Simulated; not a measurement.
The multiplicity was assumed; other spin states weren't computed.

## CpCo(C4H4) (charge 0, multiplicity 1)

The numbers are results of an electronic-structure code with PBE-D3(BJ)/def2-TZVP // r2SCAN-D4/def2-SVP, not measurements.

```yaml
HOMO: -4.59 eV
dipole_moment: 0.09 D
LUMO: -1.46 eV
HOMO–LUMO gap: 3.13 eV
vertical ionisation energy (Delta-SCF): 7.49 eV
charge on the central atom (Mulliken): 0.32 e
total_energy: -1730.6178 Ha
cost: about 19 core-minutes (a rough figure)
```

```xyz
19

Co    -0.0020    -0.0001    -0.1392
C      1.2249    -0.0029     1.5099
H      2.3152    -0.0060     1.5011
C      0.3884     1.1578     1.4985
H      0.7304     2.1930     1.4849
C     -0.9768     0.7209     1.4820
H     -1.8562     1.3653     1.4622
C     -0.9808    -0.7143     1.4828
H     -1.8638    -1.3538     1.4637
C      0.3818    -1.1589     1.4999
H      0.7180    -2.1960     1.4873
C      1.0219    -0.0007    -1.8149
H      2.1102    -0.0007    -1.8883
C     -0.0095     1.0309    -1.8088
H     -0.0102     2.1197    -1.8754
C     -1.0411    -0.0006    -1.8021
H     -2.1303    -0.0005    -1.8613
C     -0.0096    -1.0321    -1.8082
H     -0.0104    -2.1209    -1.8742
```
Charge 0, spin multiplicity 1.
